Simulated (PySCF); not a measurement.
All values below come from PySCF with PBE-D3(BJ)/def2-TZVP // ωB97X-D3(BJ)/def2-TZVP. All species are isolated molecules in the gas phase. 

Reference species (SMILES): `BrC(Br)Br` (neutral, multiplicity 1).

- HOMO: -6.80 eV
- LUMO: -2.66 eV
- S1 oscillator strength: 0.000

Changed species: `BrC(Br)(Br)Br` (0 of 4 Br replaced by H; the reference has 1 of 4 Br replaced by H).

Question: What does the change do to the HOMO, LUMO and S1 oscillator strength?

Answer: the HOMO drops by 0.13 eV, to -6.93 eV; the LUMO drops by 0.66 eV, to -3.32 eV; the S1 oscillator strength is nearly the same.
